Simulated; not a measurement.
Abridged output of a molecular run:

```
Functional definition: HF
837 factors; integrals over basis functions are off by at most 1.5e-3 eV
mean field evaluation 1: about -10752.3220 eV, gradient 3.3e1 eV
mean field evaluation 2: about -10752.3306 eV, gradient 3.3e1 eV
mean field evaluation 4: about -10755.1175 eV, gradient 3.7e0 eV
mean field evaluation 8: about -10755.1585 eV, gradient 3.9e-4 eV
mean field -10755.15847917 eV, -395.2447840013 hartree, gradient 1.6e-6 eV, S^2 0.000000; 0 other end points of the search recorded, 0 dependent functions left out
8 core orbitals not correlated: weight in the atoms' cores, before any rotation towards them, 1.000 or more for the frozen orbitals, at most 0.000 for the correlated occupied ones
reference -10755.15847917 eV, -395.2447840013 hartree; 11, 11 occupied and 66, 66 virtual orbitals, 837 factors
second order -13.94438226 eV of doubles, -0.00000000 eV of singles
cycle   1  -14.47818936 eV  change   -5.3e-1 eV  update   9.8e-2
cycle   2  -14.91006699 eV  change   -4.3e-1 eV  update   3.2e-2
cycle   3  -15.03472209 eV  change   -1.2e-1 eV  update   1.8e-2
cycle   4  -15.03074507 eV  change    4.0e-3 eV  update   4.8e-3
cycle   5  -15.03018008 eV  change    5.6e-4 eV  update   2.0e-3
cycle   6  -15.03052650 eV  change   -3.5e-4 eV  update   6.4e-4
cycle   7  -15.03028956 eV  change    2.4e-4 eV  update   2.9e-4
cycle   8  -15.03023684 eV  change    5.3e-5 eV  update   9.1e-5
cycle   9  -15.03026042 eV  change   -2.4e-5 eV  update   3.4e-5
cycle  10  -15.03025421 eV  change    6.2e-6 eV  update   8.8e-6
perturbative correction -0.44366167 eV, -0.0163042656 hartree
Total energy: -10770.63239505 eV, -395.8134399212 hartree
```

Its atoms:

Cartesian coordinates in Å:
```
C -0.059 1.817 -0.674
C 0.332 0.598 -0.329
O -0.477 -0.297 0.265
Al -0.286 -1.896 0.810
H 0.642 2.490 -1.149
H -1.070 2.158 -0.491
H 1.352 0.262 -0.517
H -1.561 -2.550 1.460
H 1.127 -2.582 0.624
```

Task: Which basis set was used?
A. def2-TZVPPD
B. def2-SVP
C. def2-SVPD
D. cc-pV(Q+d)Z

Result: B. It gives 85 functions.

Task: Write the keys of the input that set method, charge and spin (a neutral closed shell needs none for the last two).

Result: 
```yaml
correlation: {method: ccsd_t}
```

Wall times of runs on this molecule (9 atoms): CCSD(T)/def2-SVP single point, 3.1 s; CCSD(T)/def2-TZVPP single point, 73 s. They ran on 2 threads of Arm Neoverse V1. The hosts were shared, and the program was a development build.
